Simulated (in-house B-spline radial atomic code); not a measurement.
## Ac8+: [Xe] 4f14 (5d3/2)3 (5d5/2)6 6s2 (6p3/2)1 9s1 (an excited or competing configuration)

Level of theory: Dirac-Hartree-Fock, average of the jj configuration, Fermi nucleus of rms radius 5.66974 fm; calculated with a B-spline radial code for spherical atoms.

Z_r = [3n² - l(l+1)]/(2<r>); Z_e = n√(-2ε); the last column is Slater's effective charge. Values are occupation-weighted means over j. An effective charge above Z reflects the relativistic contraction of the inner shells.

| shell | electrons | ε (eV) | <r> (bohr) | Z_r | Z_e | Slater |
| --- | --- | --- | --- | --- | --- | --- |
| 1s | 2 | -107640 | 0.01433 | 104.66 | 88.94 | 88.70 |
| 2s | 2 | -20128 | 0.05943 | 100.96 | 76.93 | 84.85 |
| 2p | 6 | -17194 | 0.05491 | 91.05 | 71.10 | 84.85 |
| 3s | 2 | -5187.2 | 0.1544 | 87.42 | 58.58 | 77.75 |
| 3p | 6 | -4340.4 | 0.1572 | 79.50 | 53.58 | 77.75 |
| 3d | 10 | -3447.6 | 0.1443 | 72.76 | 47.75 | 67.85 |
| 4s | 2 | -1419.9 | 0.3372 | 71.18 | 40.86 | 61.25 |
| 4p | 6 | -1134.4 | 0.3593 | 64.01 | 36.52 | 61.25 |
| 4d | 10 | -797.61 | 0.3761 | 55.84 | 30.63 | 49.85 |
| 4f | 14 | -449.05 | 0.3776 | 47.68 | 22.98 | 38.45 |
| 5s | 2 | -405.51 | 0.7148 | 52.46 | 27.30 | 31.35 |
| 5p | 6 | -314 | 0.7953 | 45.89 | 24.02 | 31.35 |
| 5d | 9 | -201.75 | 0.932 | 37.02 | 19.25 | 18.20 |
| 6s | 2 | -143.69 | 1.465 | 36.87 | 19.50 | 13.85 |
| 6p | 1 | -115.36 | 1.702 | 31.13 | 17.47 | 13.85 |
| 9s | 1 | -30.624 | 6.049 | 20.09 | 13.50 | 9.00 |

The least bound orbital is 9s1/2 at -30.62 eV, and it is also the most diffuse (<r> = 6.049 bohr). The part-filled 5d shell lies below the filled 6s shell in orbital energy.

For the 1s electron the small component carries 11.8 % of the norm, the zero-frequency Breit interaction raises the level by 455 eV, self-energy by 306.4 eV, and vacuum polarisation lowers it by 72.86 eV.

The density falls to 0.001 bohr⁻³ at 2.882 bohr; Σ<r²> = 68.377 bohr² gives, by the non-relativistic formula and without the paramagnetism of open shells, a Langevin diamagnetic susceptibility of -54.15×10⁻⁶ cm³/mol.

Cost: the calculation behind this needed 1.7 s of wall time on one thread (processor not recorded).
